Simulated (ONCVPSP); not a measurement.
**Building the ONCV potential for arsenic (As) (PW91, scalar-relativistic).**

| Quantity | Value |
| --- | --- |
| Element | As (Z = 33) |
| Generator | ONCVPSP 4.0.1 |
| Type | optimised norm-conserving Vanderbilt (ONCV) |
| Functional | PW91 |
| Relativity | scalar-relativistic |
| Frozen core | [Ar] |
| Valence charge | 15 |
| Reference configuration | 3d10 4s2 4p3 |
| Partial waves | 4s: rc 1.25 bohr, ncon 5, nbas 9, qcut 5.1 1/bohr, 2 projectors, debl 0.4 Ha; 4p: rc 2.15 bohr, ncon 5, nbas 8, qcut 3.5 1/bohr, 2 projectors, debl 1.9 Ha; 3d: rc 0.60 bohr, ncon 4, nbas 8, qcut 16.6 1/bohr, local |
| Local potential | the d channel |
| Core correction | Teter function, fcfact 1.5, rcfact 1.2 |

All-electron outer shells of the reference configuration (PW91, scalar-relativistic, ld1.x):

| shell | level (eV) | outermost node (bohr) | outermost maximum (bohr) |
| --- | --- | --- | --- |
| 3s | -190.30 | 0.25 | 0.52 |
| 3p | -133.73 | 0.22 | 0.52 |
| 3d | -40.73 | – | 0.47 |
| 4s | -14.57 | 0.73 | 1.61 |
| 4p | -5.24 | 0.78 | 1.97 |

Q: Is a potential produced?

A: No. ONCVPSP 4.0.1 stopped with "optimize: ERROR ps0norm > uunorm, code will stop": the continuity conditions at rc already need more norm inside rc than the all-electron wave has, so norm conservation cannot be met. It happened in the s channel.

Cost: the ONCVPSP run behind this lasted 0.28 s of wall time on one thread (processor not recorded).
